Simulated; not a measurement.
C4H7ClSi, SMILES `C#C[Si](C)(C)Cl`. The species carries charge 0 and has multiplicity 1.

```xyz
13

C    -1.0202   -0.8313    2.5403
C    -0.7261   -0.6049    1.3925
Si   -0.2481   -0.2295   -0.3300
C     1.5083   -0.7526   -0.6187
C    -0.5469    1.5672   -0.6830
Cl   -1.4721   -1.3482   -1.5624
H    -1.2844   -1.0359    3.5527
H     2.1807   -0.1956    0.0391
H     1.6311   -1.8177   -0.4141
H     1.7991   -0.5634   -1.6546
H     0.0704    2.1878   -0.0282
H    -0.2974    1.8005   -1.7206
H    -1.5942    1.8236   -0.5130
```

Question: Give the diagnostics of a CCSD(T)/def2-TZVPP run (frozen core, the Gaussian-basis code of the program). (Best estimate.)

Answer: the program gave: T1 = 0.0105, largest single amplitude 0.011, largest double 0.050, (T) share of the correlation energy 4.4 %, 9 CCSD cycles. The RHF solution is stable towards an unrestricted one. T1 lies under the customary mark of 0.02 for closed shells.
